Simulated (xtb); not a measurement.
C₇H₁₅N₂ (SMILES C[CH]N=C(C)NC(C)C), doublet, geometry from GFN2-xTB.

The xtb input:
```
$ xtb mol.xyz --gfn 2 --uhf 1 --etemp 3000 --json

# file mol.xyz
24

C      3.34900385     0.31032774    -0.65538033
C      2.06030662     1.07116658    -0.67526564
N      0.87108629     0.67628533    -0.30590455
C      0.50267291    -0.34318910     0.42116950
C      1.35154142    -1.14371165     1.37350255
N     -0.81569897    -0.73239201     0.35379018
C     -1.80278142     0.03730434    -0.37167900
C     -2.30713256     1.22146102     0.45737020
C     -2.94926986    -0.88426942    -0.77700676
H      3.93505064     0.55762107    -1.54009566
H      3.17177503    -0.76281394    -0.64031652
H      3.95348824     0.57365750     0.21808120
H      2.08546861     2.06334202    -1.10551251
H      0.78595530    -1.38211992     2.27457911
H      1.66923881    -2.08413685     0.91966500
H      2.23401805    -0.57772322     1.65676201
H     -1.17039874    -1.23072138     1.15780263
H     -1.29504850     0.42063107    -1.26144456
H     -3.01957096     1.80856277    -0.11545716
H     -2.79464287     0.87154719     1.36604533
H     -1.46763277     1.85600773     0.72822377
H     -3.46127080    -1.26448192     0.10540756
H     -2.57170339    -1.72757802    -1.34947080
H     -3.66848333    -0.34358449    -1.38573217
```

Question: What does this run give for the partial charges in atom order, dipole moment, total energy (a free energy at this electronic temperature)?

Answer: 
```
Item                                                                                                                                                                                                                                                                                               Value
-----------------------------------------------------------  -------------------------------------------------------------------------------------------------------------------------------------------------------------------------------------------------------------------------------------------
partial charges in atom order                                C1 -0.10, C2 0.01, N3 -0.24, C4 0.12, C5 -0.12, N6 -0.18, C7 0.05, C8 -0.12, C9 -0.12, H10 0.03, H11 0.04, H12 0.03, H13 0.01, H14 0.03, H15 0.04, H16 0.05, H17 0.15, H18 0.06, H19 0.04, H20 0.03, H21 0.05, H22 0.04, H23 0.05, H24 0.04
dipole moment                                                                                                                                                                                                                                                                                     2.31 D
total energy (a free energy at this electronic temperature)                                                                                                                                                                                                                                  -28.4357 Eh
```
